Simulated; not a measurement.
BeMe(CCH) (C3H4Be). Total charge 0; singlet. Geometry PBE0-D4/def2-TZVP, basis def2-TZVP.

```json
{"run": "A", "HOMO (eV)": "-6.86", "LUMO (eV)": "-1.46"}
{"run": "B", "HOMO (eV)": "-10.48", "LUMO (eV)": "0.90"}
{"run": "C", "HOMO (eV)": "-8.37", "LUMO (eV)": "-0.50"}
{"run": "D", "HOMO (eV)": "-6.96", "LUMO (eV)": "-1.47"}
{"run": "E", "HOMO (eV)": "-7.03", "LUMO (eV)": "-1.58"}
{"run": "F", "HOMO (eV)": "-8.21", "LUMO (eV)": "-0.69"}
```

Problem. The runs used BLYP, PBE, PBE0, r2SCAN0, revPBE, ωB97M-V. Estimate which is which.

Solution. A BLYP (0 % exact exchange); B ωB97M-V (range-separated); C r2SCAN0 (25 % exact exchange); D revPBE (0 % exact exchange); E PBE (0 % exact exchange); F PBE0 (25 % exact exchange). Exact exchange lowers occupied and raises empty levels; among semilocal functionals meta-GGAs tend to open the gap a little, and such runs are hard to tell apart. The gap grows from 5.40 eV (BLYP) to 11.38 eV (ωB97M-V).

Cost: 6 timed runs behind this (inputs of 8 atoms) took 0.7 to 2.8 s of wall time each (median 0.85 s), on 4 threads of Arm Neoverse V1. The hosts were shared, so the times are rough. The program was a development build.
